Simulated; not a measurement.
HFSi, SMILES `F[SiH]` (charge 0, multiplicity 1).

Cartesian coordinates (Å):
SMILES: F[SiH]
```xyz
3

F      1.2064    -0.2928     0.0000
Si    -0.0655     0.6980     0.0000
H     -1.1409    -0.4053     0.0000
```
Charge 0, multiplicity 1.

Problem. Give the natural occupations of the active orbitals, the CASSCF energy and the corrected energy for frozen-core fic-MRCISD+Q@CASSCF(2e,2o)/cc-pVTZ // PBE0-D3(BJ)/def2-TZVP.

Solution. 
```json
{
 "natural_occupations": "1.91, 0.09",
 "CASSCF energy": "-389.0275 Ha",
 "corrected_energy": "-389.3806 Ha",
 "weight_of_the_reference": "0.926"
}
```
